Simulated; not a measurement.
Stepwise reaction of `C[Si](C)(N)N` with hydrogen sulfide, as a gas-phase model of exchange steps in deposition or etching. ΔE in kJ/mol.

Computed with an electronic-structure code on PBE0-D4/def2-TZVP structures; ΔE is electronic, products minus reactants. CCSD(T)/CBS is the MP2 limit (def2-TZVPP, def2-QZVPP) plus CCSD(T) − MP2 in def2-TZVPP, frozen cores. This one scheme is used for every species. DFT in def2-TZVPP. B3LYP here is the variant with VWN-RPA as its local correlation; programs differ in this. Each species was taken in one conformer, which may not be the lowest.

```
step                                     reaction  PBE-D4  B3LYP-D4  ωB97M-V  CCSD(T)/CBS
   1  `C[Si](C)(N)N` + H₂S → `C[Si](C)(N)S` + NH₃   -19.1      -9.7     -8.6        -10.1
   2  `C[Si](C)(N)S` + H₂S → `C[Si](C)(S)S` + NH₃   -15.9      -6.6     -6.1         -8.7
```

Problem. By hand: ΔE of the 2 steps together at CCSD(T)/CBS.

Solution. (-10.1) + (-8.7) = -18.8 kJ/mol, or -9.4 kJ/mol a step.

In ΔE the steps differ by no more than 1.4 kJ/mol. All are downhill at CCSD(T)/CBS. PBE-D4 differs from CCSD(T)/CBS by -9.0 to -7.2 kJ/mol a step. Isolated molecules leave out the surface, adducts and barriers. Largest T1 diagnostic: 0.010.

Wall-clock times of runs on species here (3 to 15 atoms): PBE-D4/def2-TZVPP single point (5 runs), 0.2 to 3.6 s each; CCSD(T)/def2-TZVPP single point (5 runs), 0.3 s to 15 min each. They ran on 2 to 4 threads of various AMD EPYC, Arm Neoverse and Intel Xeon processors (where recorded). Some hosts were shared, and the program was a development build.
